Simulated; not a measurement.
Calculated with an electronic-structure code (gas phase, PBE0-D4/def2-TZVP geometries, no zero-point term in ΔE). CCSD(T)/CBS is the MP2 limit (def2-TZVPP, def2-QZVPP) plus CCSD(T) − MP2 in def2-TZVPP, frozen cores. This one scheme is used for every species. DFT in def2-TZVPP. B3LYP here is the variant with VWN-RPA as its local correlation; programs differ in this. For Mg outer-core shells are correlated without core-valence functions, which leaves a few kJ/mol of doubt a bond. One conformer a species, not always the lowest.

Consider the ligand exchange at a Mg–N bond: `C[N](C)[Mg][SH]` + NH₃ → `[NH2][Mg][SH]` + `CNC`.

(1) Is it downhill or uphill in electronic energy at CCSD(T)/CBS, and by how much? (Best estimate.)

(2) What do these levels give: B97M-V, PBE0-D4, r2SCAN0-D4, PBE-QIDH, revPBE, BLYP, B3LYP, BHLYP, HF/def2-SVP, MP2/def2-SVP, SCS-MP2/def2-QZVPP, MP2/CBS(def2)? (An estimate is asked.)

Largest T1 diagnostic among the species: 0.010.

Answers

(1) The calculation gave: Downhill: ΔE = -9.6 kJ/mol.

(2) The calculation gave: B97M-V -11.3, PBE0-D4 -12.2, r2SCAN0-D4 -14.2, PBE-QIDH -13.1, revPBE -13.5, BLYP -15.3, B3LYP -16.7, BHLYP -19.1, HF/def2-SVP -16.9, MP2/def2-SVP -5.2, SCS-MP2/def2-QZVPP -11.0, MP2/CBS(def2) -8.7 kJ/mol.

From BLYP to BHLYP (50 % exact exchange), in def2-TZVPP and without D4, ΔE moves by −3.8 kJ/mol. At CCSD(T), def2-SVP lies +5.4 kJ/mol from the extrapolated value and def2-TZVPP −0.6 kJ/mol.

Wall times of runs on species here (4 to 12 atoms): PBE0-D4/def2-TZVPP single point (4 runs), 0.46 to 2.7 s each; B97M-V/def2-TZVPP single point (4 runs), 1.2 to 8 s each; PBE0-D4/def2-TZVP relaxation (4 runs), 2.4 to 20 s each; PBE0-D4/def2-TZVP vibrational analysis (4 runs), 7.5 s to 2.7 min each. They ran on 2 to 4 threads of AMD EPYC 7R13 (where recorded). Some hosts were shared with other jobs. The program was a development build.
